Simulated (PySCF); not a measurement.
PySCF input for Cu(OH) (CuHO), SMILES [OH][Cu], multiplicity 1, CAM-B3LYP/def2-TZVPD. The structure is a stationary point at r2SCAN-D4/def2-TZVP. The multiplicity is an assumed one; other spin states were not compared.

```python
import numpy as np
from pyscf import gto, scf, dft, lo
from pyscf.data import radii
from pyscf.prop.polarizability import rks as pol

mol = gto.M(
    atom='''
    Cu   -0.00535743   -0.42661883    0.00000000
    O     0.11743382    1.33585804    0.00000000
    H    -0.78410510    1.68508171    0.00000000
    ''',
    basis='def2-TZVPD',
    charge=0,
    spin=0,
    symmetry=True,
    max_memory=1600,
    verbose=4,
)
mf = dft.RKS(mol, xc='cam-b3lyp').density_fit(auxbasis='def2-universal-jkfit')
mf.grids.level = 3
mf.conv_tol = 1e-10
mf.max_cycle = 100
mf.kernel()
mf.analyze()

# [left out here: the lines that compute and print the populations, bond orders, multipoles, ESP charges and polarizability]
```

Log of the run:

```
PySCF version 2.14.0

[INPUT] verbose = 4
[INPUT] num. atoms = 3
[INPUT] num. electrons = 38
[INPUT] charge = 0
[INPUT] spin (= nelec alpha-beta = 2S) = 0
[INPUT] symmetry True subgroup None
[INPUT] Mole.unit = angstrom
[INPUT] Symbol           X                Y                Z      unit          X                Y                Z       unit  Magmom
[INPUT]  1 Cu    -0.005357430000  -0.426618830000   0.000000000000 AA   -0.010124075432  -0.806192748282   0.000000000000 Bohr   0.0
[INPUT]  2 O      0.117433820000   1.335858040000   0.000000000000 AA    0.221917757561   2.524405836898   0.000000000000 Bohr   0.0
[INPUT]  3 H     -0.784105100000   1.685081710000   0.000000000000 AA   -1.481743891875   3.184342929414   0.000000000000 Bohr   0.0

nuclear repulsion = 80.685771056344
point group symmetry = Cs
symmetry origin: [-4.97296356e-10 -1.98918540e-09  0.00000000e+00]
symmetry axis x: [1.00000000e+00 1.23568926e-09 0.00000000e+00]
symmetry axis y: [-1.23568926e-09  1.00000000e+00  0.00000000e+00]
symmetry axis z: [0. 0. 1.]
num. orbitals of irrep A' = 66
num. orbitals of irrep A" = 31
number of shells = 35
number of NR pGTOs = 161
number of NR cGTOs = 97
basis = def2-TZVPD
ecp = {}


******** <class 'pyscf.df.df_jk.DFSymAdaptedRKS'> ********
method = DFSymAdaptedRKS
initial guess = minao
damping factor = 0
level_shift factor = 0
DIIS = <class 'pyscf.scf.diis.CDIIS'>
diis_start_cycle = 1
diis_space = 8
diis_damp = 0
SCF conv_tol = 1e-10
SCF conv_tol_grad = None
SCF max_cycles = 100
direct_scf = False
XC library pyscf.dft.libxc version 7.1.2
    S. Lehtola, C. Steigemann, M. J. T. Oliveira, and M. A. L. Marques,  SoftwareX 7, 1–5 (2018)
XC functionals = cam-b3lyp
    T. Yanai, D. P. Tew, and N. C. Handy,  Chem. Phys. Lett. 393, 51 (2004)
radial grids:
    Treutler-Ahlrichs [JCP 102, 346 (1995); DOI:10.1063/1.469408] (M4) radial grids

becke partition: Becke, JCP 88, 2547 (1988); DOI:10.1063/1.454033
pruning grids: <function nwchem_prune>
grids dens level: 3
symmetrized grids: True
atomic radii adjust function: <function treutler_atomic_radii_adjust>
small_rho_cutoff = 0
Freeze 0 electrons in irreps []
    38 free electrons in irreps A' A"
Set gradient conv threshold to 1e-05
Initial guess from minao.
tot grids = 44536
******** <class 'pyscf.df.df.DF'> ********
auxbasis = def2-universal-jkfit
Create RSH-DF object <pyscf.df.df.DF object> for omega=0.33
******** <class 'pyscf.df.df.DF'> ********
auxbasis = auxmol.basis = def2-universal-jkfit
init E= -1715.98520146001
HOMO (A") = -0.145786854329558  LUMO (A') = -0.0759205480368479  gap/eV = 1.90116
cycle= 1 E= -1715.60151685003  delta_E= 0.384  |g|= 3.04  |ddm|= 1.54
HOMO (A") = -0.156189705652874  LUMO (A') = -0.144554320989904  gap/eV = 0.31661
cycle= 2 E= -1712.22631065806  delta_E= 3.38  |g|= 6.17  |ddm|= 3.17
HOMO (A') = -0.400978566917608  LUMO (A') = -0.117809808291277  gap/eV = 7.70541
cycle= 3 E= -1716.32699508843  delta_E= -4.1  |g|= 0.965  |ddm|=  2.7
HOMO (A") = -0.230822585753201  LUMO (A') = -0.0727623907998307  gap/eV = 4.30104
cycle= 4 E= -1716.36383630249  delta_E= -0.0368  |g|= 0.688  |ddm|= 0.749
HOMO (A") = -0.305382215658735  LUMO (A') = -0.0729631386222849  gap/eV = 6.32445
cycle= 5 E= -1716.44684919582  delta_E= -0.083  |g|= 0.031  |ddm|= 0.34
HOMO (A") = -0.308493264695624  LUMO (A') = -0.0678489424659787  gap/eV = 6.54827
cycle= 6 E= -1716.44723861725  delta_E= -0.000389  |g|= 0.00818  |ddm|= 0.0417
HOMO (A") = -0.308696881734933  LUMO (A') = -0.0678817884638079  gap/eV = 6.55291
cycle= 7 E= -1716.44731534495  delta_E= -7.67e-05  |g|= 0.00649  |ddm|= 0.0221
HOMO (A") = -0.307692721835219  LUMO (A') = -0.0677825229473328  gap/eV = 6.52829
cycle= 8 E= -1716.44734679641  delta_E= -3.15e-05  |g|= 0.00347  |ddm|= 0.0179
HOMO (A") = -0.307086434308022  LUMO (A') = -0.0677029468373362  gap/eV = 6.51396
cycle= 9 E= -1716.44735260783  delta_E= -5.81e-06  |g|= 0.00108  |ddm|= 0.00887
HOMO (A") = -0.306932009671883  LUMO (A') = -0.0676758101522879  gap/eV = 6.51049
cycle= 10 E= -1716.44735313684  delta_E= -5.29e-07  |g|= 0.000109  |ddm|= 0.00311
HOMO (A") = -0.306934512184895  LUMO (A') = -0.0676840840945374  gap/eV = 6.51034
cycle= 11 E= -1716.44735314811  delta_E= -1.13e-08  |g|= 6.36e-05  |ddm|= 0.000288
HOMO (A") = -0.306924991859858  LUMO (A') = -0.0676810152491782  gap/eV = 6.51016
cycle= 12 E= -1716.44735315053  delta_E= -2.42e-09  |g|= 9.79e-06  |ddm|= 0.000216
HOMO (A") = -0.306925924311633  LUMO (A') = -0.067680240773619  gap/eV = 6.51021
cycle= 13 E= -1716.44735315063  delta_E= -9.64e-11  |g|= 1.78e-06  |ddm|= 2.9e-05
HOMO (A") = -0.306925903081926  LUMO (A') = -0.0676803451447725  gap/eV = 6.51020
Extra cycle  E= -1716.44735315062  delta_E= 8.19e-12  |g|= 2.6e-06  |ddm|= 5.22e-06
converged SCF energy = -1716.44735315062
**** SCF Summaries ****
Total Energy =                       -1716.447353150622803
Nuclear Repulsion Energy =              80.685771056343995
One-electron Energy =                -2552.725874937036679
[...]
MO #23 (A' #17), energy= 0.0445732085929069 occ= 0
MO #24 (A' #18), energy= 0.102093044962462 occ= 0
MO #25 (A' #19), energy= 0.121681090024588 occ= 0
MO #26 (A' #20), energy= 0.144243622552893 occ= 0
MO #27 (A" #7), energy= 0.147583424888744 occ= 0
MO #28 (A' #21), energy= 0.167968051365682 occ= 0
MO #29 (A' #22), energy= 0.187917050791777 occ= 0
MO #30 (A" #8), energy= 0.201233881160209 occ= 0
MO #31 (A" #9), energy= 0.205468205699462 occ= 0
MO #32 (A' #23), energy= 0.211889593680396 occ= 0
MO #33 (A' #24), energy= 0.246060920529682 occ= 0
MO #34 (A' #25), energy= 0.261238107919219 occ= 0
MO #35 (A" #10), energy= 0.287888783048097 occ= 0
MO #36 (A" #11), energy= 0.305436858745722 occ= 0
MO #37 (A' #26), energy= 0.311029698413293 occ= 0
MO #38 (A' #27), energy= 0.356003507060475 occ= 0
MO #39 (A' #28), energy= 0.39738187502437 occ= 0
MO #40 (A' #29), energy= 0.499993099683395 occ= 0
MO #41 (A' #30), energy= 0.515875202794504 occ= 0
MO #42 (A" #12), energy= 0.550107574949 occ= 0
MO #43 (A' #31), energy= 0.556608016735093 occ= 0
MO #44 (A" #13), energy= 0.614683305780565 occ= 0
MO #45 (A' #32), energy= 0.648043978535391 occ= 0
MO #46 (A' #33), energy= 0.770382436931392 occ= 0
MO #47 (A" #14), energy= 0.777972867604564 occ= 0
MO #48 (A' #34), energy= 0.867869190070628 occ= 0
MO #49 (A' #35), energy= 0.955460455434937 occ= 0
MO #50 (A" #15), energy= 0.959220105813689 occ= 0
MO #51 (A' #36), energy= 0.96819627602663 occ= 0
MO #52 (A" #16), energy= 1.04324731032026 occ= 0
MO #53 (A' #37), energy= 1.04838117632286 occ= 0
MO #54 (A' #38), energy= 1.11441551411778 occ= 0
MO #55 (A' #39), energy= 1.28845058852215 occ= 0
MO #56 (A" #17), energy= 1.67524853486988 occ= 0
MO #57 (A' #40), energy= 1.71691874192709 occ= 0
MO #58 (A' #41), energy= 1.82900814756881 occ= 0
MO #59 (A" #18), energy= 1.85593052415531 occ= 0
MO #60 (A' #42), energy= 1.86961537318295 occ= 0
MO #61 (A" #19), energy= 2.21798504386227 occ= 0
MO #62 (A' #43), energy= 2.24549444808503 occ= 0
MO #63 (A" #20), energy= 2.28698377049639 occ= 0
MO #64 (A' #44), energy= 2.33647259601257 occ= 0
MO #65 (A' #45), energy= 2.40553461483007 occ= 0
MO #66 (A' #46), energy= 2.60681150172753 occ= 0
MO #67 (A" #21), energy= 2.87432114343377 occ= 0
MO #68 (A' #47), energy= 2.88721111619312 occ= 0
MO #69 (A' #48), energy= 2.99790144166384 occ= 0
MO #70 (A' #49), energy= 3.1617344570176 occ= 0
MO #71 (A' #50), energy= 3.19024720286545 occ= 0
MO #72 (A" #22), energy= 3.72399097080824 occ= 0
MO #73 (A' #51), energy= 3.72597001934017 occ= 0
MO #74 (A" #23), energy= 3.77810275444944 occ= 0
MO #75 (A' #52), energy= 3.80124179351446 occ= 0
MO #76 (A' #53), energy= 3.92060217872118 occ= 0
MO #77 (A' #54), energy= 4.06713552044145 occ= 0
MO #78 (A" #24), energy= 5.24061910979267 occ= 0
MO #79 (A' #55), energy= 5.26751366590003 occ= 0
MO #80 (A" #25), energy= 5.29113379141109 occ= 0
MO #81 (A' #56), energy= 5.38812113458117 occ= 0
MO #82 (A' #57), energy= 5.55717791799955 occ= 0
MO #83 (A" #26), energy= 5.55877129339848 occ= 0
MO #84 (A" #27), energy= 5.84097735611685 occ= 0
MO #85 (A' #58), energy= 5.84182717973834 occ= 0
MO #86 (A" #28), energy= 5.84430928239483 occ= 0
MO #87 (A' #59), energy= 5.84449125518638 occ= 0
MO #88 (A" #29), energy= 5.84771179358052 occ= 0
MO #89 (A' #60), energy= 5.85179796446654 occ= 0
MO #90 (A' #61), energy= 5.92780781610611 occ= 0
MO #91 (A' #62), energy= 6.32624626912931 occ= 0
MO #92 (A" #30), energy= 6.55078943565141 occ= 0
MO #93 (A' #63), energy= 6.60628988604284 occ= 0
MO #94 (A" #31), energy= 6.6099589406658 occ= 0
MO #95 (A' #64), energy= 6.85974947516038 occ= 0
MO #96 (A' #65), energy= 7.16770427097858 occ= 0
MO #97 (A' #66), energy= 43.661079023344 occ= 0
 ** Mulliken pop on meta-lowdin orthogonal AOs  **
 ** Mulliken pop  **
pop of  0 Cu 1s           1.99999
pop of  0 Cu 2s           1.99976
pop of  0 Cu 3s           1.99925
pop of  0 Cu 4s           0.50235
pop of  0 Cu 5s           0.00892
pop of  0 Cu 6s           0.00088
pop of  0 Cu 2px          1.99997
pop of  0 Cu 2py          1.99997
pop of  0 Cu 2pz          1.99997
pop of  0 Cu 3px          1.99982
pop of  0 Cu 3py          1.99973
pop of  0 Cu 3pz          1.99983
pop of  0 Cu 4px          0.00864
pop of  0 Cu 4py          0.00610
pop of  0 Cu 4pz          0.02469
pop of  0 Cu 5px          0.00031
pop of  0 Cu 5py          0.00058
pop of  0 Cu 5pz          0.00046
pop of  0 Cu 6px          0.00017
pop of  0 Cu 6py          0.00059
pop of  0 Cu 6pz          0.00001
pop of  0 Cu 3dxy         1.99074
pop of  0 Cu 3dyz         1.98855
pop of  0 Cu 3dz^2        1.95709
pop of  0 Cu 3dxz         1.99791
pop of  0 Cu 3dx2-y2      1.86783
pop of  0 Cu 4dxy         0.00156
pop of  0 Cu 4dyz         0.00156
pop of  0 Cu 4dz^2        0.00106
pop of  0 Cu 4dxz         0.00096
pop of  0 Cu 4dx2-y2      0.00166
pop of  0 Cu 5dxy         0.00125
pop of  0 Cu 5dyz         0.00099
pop of  0 Cu 5dz^2        0.00101
pop of  0 Cu 5dxz         0.00097
pop of  0 Cu 5dx2-y2      0.00148
pop of  0 Cu 6dxy         0.00025
pop of  0 Cu 6dyz         0.00014
pop of  0 Cu 6dz^2        0.00004
pop of  0 Cu 6dxz         0.00001
pop of  0 Cu 6dx2-y2      0.00037
pop of  0 Cu 4f-3         0.00003
pop of  0 Cu 4f-2         0.00001
pop of  0 Cu 4f-1         0.00003
pop of  0 Cu 4f+0         0.00001
pop of  0 Cu 4f+1         0.00000
pop of  0 Cu 4f+2         0.00002
pop of  0 Cu 4f+3         0.00003
pop of  1 O 1s            1.99995
pop of  1 O 2s            1.74771
pop of  1 O 3s            0.00541
pop of  1 O 4s            0.00057
pop of  1 O 5s            0.00072
pop of  1 O 6s            0.00041
pop of  1 O 2px           1.54860
pop of  1 O 2py           1.63523
pop of  1 O 2pz           1.94865
pop of  1 O 3px           0.00586
pop of  1 O 3py           0.00680
pop of  1 O 3pz           0.01900
pop of  1 O 4px           0.00038
pop of  1 O 4py           0.00099
pop of  1 O 4pz           0.00060
pop of  1 O 5px           0.00024
pop of  1 O 5py           0.00153
pop of  1 O 5pz           0.00030
pop of  1 O 3dxy          0.00279
pop of  1 O 3dyz          0.00074
pop of  1 O 3dz^2         0.00225
pop of  1 O 3dxz          0.00208
pop of  1 O 3dx2-y2       0.00432
pop of  1 O 4dxy          0.00098
pop of  1 O 4dyz          0.00091
pop of  1 O 4dz^2         0.00047
pop of  1 O 4dxz          0.00052
pop of  1 O 4dx2-y2       0.00057
pop of  1 O 5dxy          0.00084
pop of  1 O 5dyz          0.00104
pop of  1 O 5dz^2         0.00019
pop of  1 O 5dxz          0.00011
pop of  1 O 5dx2-y2       0.00018
pop of  1 O 4f-3          0.00024
pop of  1 O 4f-2          0.00002
pop of  1 O 4f-1          0.00008
pop of  1 O 4f+0          0.00010
pop of  1 O 4f+1          0.00020
pop of  1 O 4f+2          0.00001
pop of  1 O 4f+3          0.00007
pop of  2 H 1s            0.66174
pop of  2 H 2s            0.00612
pop of  2 H 3s            0.00501
pop of  2 H 2px           0.00211
pop of  2 H 2py           0.00366
pop of  2 H 2pz           0.00705
pop of  2 H 3px           0.00138
pop of  2 H 3py           0.00093
pop of  2 H 3pz           0.00278
 [note: PySCF takes these on meta-Lowdin orbitals]
 ** Mulliken atomic charges  **
charge of    0Cu =      0.63245
charge of    1O =     -0.94166
charge of    2H =      0.30921
Dipole moment(X, Y, Z, Debye): -1.28296, -4.00543,  0.00000
Mulliken charges [ 0.6129 -0.872   0.2592] spin [0. 0. 0.]
lowdin charges [ 0.5591 -0.4851 -0.074 ] spin [0. 0. 0.]
meta_lowdin charges [ 0.6325 -0.9417  0.3092] spin [0. 0. 0.]
IAO charges [ 0.639  -0.9758  0.3368] spin [0. 0. 0.]
bond order Cu1-O2: Mayer 0.874, Wiberg (Lowdin) 1.310
bond order Cu1-H3: Mayer 0.035, Wiberg (Lowdin) 0.158
bond order O2-H3: Mayer 0.981, Wiberg (Lowdin) 1.482
dipole / D [-1.283  -4.0054  0.    ] traceless quadrupole (Buckingham) / D A [[ 1.3615 -4.2886  0.    ]
 [-4.2886  0.2792  0.    ]
 [ 0.      0.     -1.6407]]
ESP charges [ 0.5325 -0.8264  0.2939]
Isotropic polarizability 29.8359084403
Polarizability anisotropy 7.58451697936
 [note: in bohr^3; PySCF takes this anisotropy from the diagonal elements only. The xy element is 1.12 in this frame, so the full anisotropy is somewhat larger]
```

The run converged.

Cost: very roughly 10 core-seconds.
